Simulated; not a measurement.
[Co(NCO)Cl5]3- (CoCNCl₅O³⁻). Charge -3, multiplicity 3. Geometry PBE-D4/def2-SVP.

```
atom   x (Å)   y (Å)   z (Å)
 Co1   0.720   0.002  -0.330
  N2  -1.011  -0.003   0.466
  C3  -2.093  -0.006   0.961
  O4  -3.218  -0.008   1.477
 Cl5   2.823   0.008  -1.298
 Cl6   0.493   2.449  -0.741
 Cl7   0.896  -2.445   0.102
 Cl8  -0.327  -0.465  -2.541
 Cl9   1.717   0.468   1.903
```

The 6-31G sets use Cartesian d functions. B3LYP takes the VWN-RPA correlation. A multiply charged anion in the gas phase is held together partly by the finite basis. Removing one electron lowers the energy by 2.80 eV at PBE0-D4/def2-TZVPD, so it isn't bound. At HF/6-31G, r2SCAN-D4/def2-TZVPD, PBE0-D4/def2-TZVPD the charge -3 triplet is spin-contaminated (final ⟨S²⟩ up to 3.01, 2.00 for a pure state). At HF/6-31G, PBE-D4/def2-TZVPD, r2SCAN-D4/def2-TZVPD, B3LYP-D4/6-31G and others the highest occupied level of the charge -3 triplet lies above zero (up to 5.27 eV). The electron is either unbound and held by the finite basis, or the level is raised by self-interaction error. The order of the spin states hangs on the level: the quintet lies 0.25 eV below the triplet at PBE0-D4/def2-TZVPD, but 0.04 eV above it at PBE-D4/def2-TZVPD.

(1) Estimate the α-spin orbital energies around the gap (eV) with HF/6-31G, PBE-D4/def2-TZVPD, r2SCAN-D4/def2-TZVPD, B3LYP-D4/6-31G, PBE0-D4/def2-TZVPD.

## Answers

(1) 
```csv
orbital,HF/6-31G,PBE-D4/def2-TZVPD,r2SCAN-D4/def2-TZVPD,B3LYP-D4/6-31G,PBE0-D4/def2-TZVPD
HOMO−13,-0.56,3.01,2.77,2.73,1.71
HOMO−12,-0.35,4.07,3.67,3.59,2.43
HOMO−11,0.16,4.27,3.89,3.63,2.49
HOMO−10,0.37,4.27,3.94,3.73,2.67
HOMO−9,0.45,4.30,4.04,4.00,2.96
HOMO−8,0.62,4.41,4.06,4.00,2.97
HOMO−7,0.76,4.41,4.09,4.10,3.10
HOMO−6,0.99,4.43,4.22,4.24,3.20
HOMO−5,1.03,4.56,4.24,4.27,3.29
HOMO−4,1.14,4.57,4.26,4.28,3.30
HOMO−3,1.36,4.77,4.50,4.53,3.48
HOMO−2,1.44,4.78,4.51,4.53,3.48
HOMO−1,1.48,4.81,4.66,4.69,3.68
HOMO,1.56,5.23,4.86,4.70,3.73
LUMO,7.82,5.81,5.42,6.80,5.77
LUMO+1,14.47,7.60,8.07,12.37,8.00
LUMO+2,15.81,7.81,8.28,12.88,8.18
LUMO+3,15.84,8.19,8.68,13.11,8.60
LUMO+4,15.89,8.19,8.72,13.12,8.63
LUMO+5,18.53,8.22,8.72,13.31,8.63
β HOMO,1.57,5.27,4.72,4.75,3.72
β LUMO,14.36,5.73,6.19,8.30,7.75
```

Run times: 5 timed runs behind this (inputs of 9 atoms) needed 23 s to 6.3 min of wall time each (median 69 s), on 6 threads of Intel Xeon at 2.5 GHz. Among them: B3LYP-D4/6-31G single point, 30 s; PBE-D4/def2-TZVPD single point, 69 s; r2SCAN-D4/def2-TZVPD single point, 2.4 min; PBE0-D4/def2-TZVPD single point, 6.3 min. Launch command: `dft run in.yaml --threads 6 --pin off --events-out ev --progress --plain --max-ram 7833MiB`. Each time covers all that its run computed. The hosts were shared, so the times are rough. The program was a development build.
